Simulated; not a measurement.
Family: H-ended Si nanodots. Gas-phase values, no solvent. Each species was relaxed from one start; no search for lower structures was made at this level. Strings in code marks are SMILES.

The HOMO–LUMO gap from two functionals at the same geometries (PBE-D3(BJ)/def2-SVP), both: PBE-D3(BJ)/def2-SVP and PBE0-D3(BJ)/def2-SVP.

| species | PBE-D3(BJ)/def2-SVP (eV) | PBE0-D3(BJ)/def2-SVP (eV) |
|---|---|---|
| Si10H16 nanodot `[SiH2]1[SiH]2[SiH2][SiH]3[SiH2][SiH]1[SiH2][SiH]([SiH2]2)[SiH2]3` | 4.95 | 6.70 |
| Si14H20 nanodot `[SiH2]1[SiH]2[SiH2][SiH]3[SiH]4[SiH2][SiH]5[SiH2][SiH]([SiH]14)[SiH]([SiH2]2)[SiH]3[SiH2]5` | 4.43 | 6.09 |
| Si17H36 nanodot | 4.39 | 6.05 |
| Si26H32 nanodot | 4.03 | 5.63 |

Over these rows, drawn at random from the members with no instability flagged (it was tested for open shells, ions and some series alone), PBE minus PBE0-D3(BJ): mean -1.66 eV, from -1.75 eV to -1.60 eV.
